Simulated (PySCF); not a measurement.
Al(H)2(Me)(NH3) (CH₈AlN), SMILES N.[CH3][AlH2] (of its parts, which are bonded in the computed structure), neutral, multiplicity 1.

Geometry: TPSSh-D3(BJ)/def2-SVP.

All values below come from M06-2X/def2-TZVPD (PySCF).

Computed frontier levels, gap, dipole moment and polarisability:
```yaml
highest_occupied_level: -8.28 eV
lowest_empty_level: -0.40 eV
orbital_gap: 7.89 eV
dipole_moment: 5.18 D
quadrupole, principal values (traceless, Buckingham form, about the centre of nuclear charge): -7.26, -5.25, 12.51 D·Å
mean_static_polarisability: 57.5 bohr³ (8.52 Å³)
polarisability_principal_values: 55.1, 55.2, 62.2 bohr³
```
